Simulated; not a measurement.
Harmonic frequencies (cm⁻¹) at PBE0-D4/def2-TZVP from the program: 26, 81, 199, 222, 253, 354, 446, 466, 527, 563, 899, 983, 1086, 1128, 1239, 1345, 1399, 1469, 1495, 1868, 3041, 3049, 3115, 3133.

Each molecule was computed in one conformer, which needn't be the lowest.

(1) Which molecule is it?
A. `C[CH2][In]([F])[F]`
B. `C#CCC`
C. `B1CCO1`
D. `C[CH](F)[InH][F]`

## Answers

(1) D.

Wall-clock times of runs on species here: PBE0-D4/def2-TZVP vibrational analysis (4 runs), 62 s to 2.6 min each. They ran on 4 threads of AMD EPYC 9R45 or Arm Neoverse V1 (where recorded). Some shared hosts; development build.
